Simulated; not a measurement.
Task: Coulomb parameter of the 3d shell of the zinc ion Zn2+ in the model configuration [Ar] 3d9 4s1, as a second difference U = [E(n + 1) + E(n - 1) - 2 E(n)] / (1)^2 with all orbitals relaxed. "Bare": the charge of the atom changes with n. "Screened": the 4s shell takes up the change at fixed total charge, which measures U(3d,3d) + U(4s,4s) - 2 U(3d,4s). Method: scalar-relativistic Kohn-Sham, LDA (Slater exchange, Perdew-Wang correlation), spin-unpolarised, spherical densities, finite nucleus; Fermi nuclear charge, rms radius 3.9283 fm; computed with a radial shooting solver on a logarithmic mesh with Libxc functionals. Estimate both.

Result: U(bare) = 19.733 eV, U(screened by 4s) = 5.103 eV, against the Slater integral F0(3d,3d) = 30.379 eV with frozen orbitals.

Time and hardware: 5 timed runs behind this took 0.08 to 0.09 s of wall time each (median 0.08 s), on one thread (processor not recorded).
